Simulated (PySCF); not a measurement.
## `BrC(Br)Br`: ΔSCF against reference XPS values

The experiment to reproduce (core binding energies): C 1s of C2 293.99 eV [1]; C 1s of C2 293.99 eV [2]. Sources and the comparison follow the method.

CHBr3.
Bonds: Br1–C2, C2–Br3, C2–Br4. Hydrogens: H5 on C2.

The calculation used delta-SCF UKS SCAN, pcX-2 on the ionised atom, pcseg-1 elsewhere, spin-free X2C (PySCF). Binding energies are ΔSCF values: E(core-ionised, relaxed orbitals) − E(ground state) at a fixed geometry, referred to the vacuum level.

```json
{"atom": "C2", "environment": "sp3 C–Br carbon", "level": "C 1s", "this calculation (eV)": "294.28", "reference (eV)": "293.99", "difference (eV)": "+0.29", "source": "[1]"}
{"atom": "C2", "environment": "sp3 C–Br carbon", "level": "C 1s", "this calculation (eV)": "294.28", "reference (eV)": "293.99", "difference (eV)": "+0.29", "source": "[2]"}
```

[1] measured, gas; Wang, Chong, Molecules 2025, 30, 2887 (The role of exchange energy in modeling core-electron binding energies of strongly polar bonds) Note: vertical.
[2] measured, gas; Thomas, Saethre, Boerve, Bozek, Huttula, Kukk, J. Phys. Chem. A 2004, 108, 4983 (carbon 1s photoelectron spectroscopy of halomethanes) Note: vertical.

How well does this level of theory reproduce the measurements here?

The one measured value differs by +0.29 eV, too little evidence for a typical error. The calculation is vertical and has no vibrational structure, and measured positions depend on the energy calibration.

No level of bromine is listed. Geometry: PBE0-D3(BJ)/def2-SVP; no solvent, vibrations or thermal averaging.

The run took 4.0 s of wall time on one thread of an x86-64 server, shared host.
